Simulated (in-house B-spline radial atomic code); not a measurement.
Response and correlation along the 18-electron series, closed shell [Ne] 3s2 3p6; the second-order energy is extrapolated in partial waves. Computed with an all-electron radial atomic-structure program (B-spline basis): relativistic RPA and second-order many-body perturbation theory on Dirac-Hartree-Fock.

```
  ion   Z  dipole polarisability (bohr³)  quadrupole polarisability (bohr⁵)  ratio of RPA to uncoupled dipole  second order correlation energy (Eh)  C6 of two such ions (Eh bohr⁶)
Pb64+  82                      0.0024263                         3.2784e-05                           0.97541                               -1.1572                      0.00010949
Bi65+  83                              ?                                  ?                                 ?                                     ?                               ?
Po66+  84                      0.0021713                         2.7192e-05                           0.97797                               -1.1618                      9.2283e-05
At67+  85                      0.0020555                         2.4796e-05                           0.97924                               -1.1641                      8.4822e-05
Rn68+  86                      0.0019467                         2.2631e-05                            0.9805                               -1.1663                      7.8023e-05
Fr69+  87                              ?                                  ?                                 ?                                     ?                               ?
Ra70+  88                              ?                                  ?                                 ?                                     ?                               ?
Ac71+  89                      0.0016577                         1.7284e-05                           0.98425                               -1.1729                      6.0992e-05
Th72+  90                      0.0015725                         1.5824e-05                           0.98548                               -1.1751                      5.6263e-05
Pa73+  91                      0.0014922                         1.4496e-05                            0.9867                               -1.1773                      5.1936e-05
 U74+  92                      0.0014166                         1.3291e-05                           0.98791                               -1.1796                      4.7972e-05
Np75+  93                      0.0013453                         1.2192e-05                           0.98912                               -1.1818                      4.4339e-05
Pu76+  94                      0.0012781                         1.1194e-05                           0.99032                               -1.1842                      4.1006e-05
Am77+  95                      0.0012146                         1.0284e-05                           0.99151                               -1.1866                      3.7946e-05
```

Question: Fill in the row of Bi65+.

Answer: dipole polarisability (bohr³): 0.0022947; quadrupole polarisability (bohr⁵): 2.9844e-05; ratio of RPA to uncoupled dipole: 0.97669; second order correlation energy (Eh): -1.1596; C6 of two such ions (Eh bohr⁶): 0.00010048.

Question: Fill in the row of Fr69+.

Answer: dipole polarisability (bohr³): 0.0018444; quadrupole polarisability (bohr⁵): 2.067e-05; ratio of RPA to uncoupled dipole: 0.98176; second order correlation energy (Eh): -1.1685; C6 of two such ions (Eh bohr⁶): 7.1823e-05.

Question: Fill in the row of Ra70+.

Answer: dipole polarisability (bohr³): 0.0017482; quadrupole polarisability (bohr⁵): 1.8895e-05; ratio of RPA to uncoupled dipole: 0.98301; second order correlation energy (Eh): -1.1706; C6 of two such ions (Eh bohr⁶): 6.6163e-05.

Question: How fast does the dipole polarisability fall along the series?

Answer: From 0.002426 to 0.001215 bohr³; a fit of its logarithm against log Z from Z = 82 to 95 has slope -4.70.

Timing: 14 timed runs behind this needed 1 to 6.6 s of wall time each (median 1.6 s), on one thread (processor not recorded).
